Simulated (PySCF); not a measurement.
B(H)(F)2(NH3) (BF2H4N), SMILES FBF.N (of its parts, which are bonded in the computed structure), neutral, multiplicity 1. Atoms are numbered in the order given.

```xyz
8

B      0.2480    -0.4255     0.0000
H      0.2041    -1.6507     0.0000
F      0.7357     0.1532     1.1526
F      0.7357     0.1532    -1.1526
N     -1.3673     0.0673     0.0000
H     -1.8576    -0.2708    -0.8302
H     -1.8576    -0.2708     0.8302
H     -1.3993     1.0908     0.0000
```

Geometry optimised at r2SCAN-D4/def2-SVP.

Level of theory: PBE0/pcSseg-1 (PySCF).

GIAO shieldings, no solvent; atoms alike by connectivity are averaged. δ = σ(ref) − σ: ¹¹B against BF3 (σ = 88.8 ppm); ¹H against TMS (σ = 31.56 ppm); ¹⁹F against CFCl3 (σ = 167.2 ppm); ¹⁵N against NH3 (σ = 267.4 ppm), references at their B3LYP-D3(BJ)/def2-TZVP geometries, non-relativistic.

```tsv
nucleus	atoms	count	δ (ppm)
¹¹B	B1	1	-12.5
¹H	H2	1	3.88
¹H	H6, H7, H8	3	2.54
¹⁹F	F3, F4	2	-170.0
¹⁵N	N5	1	62.1
```
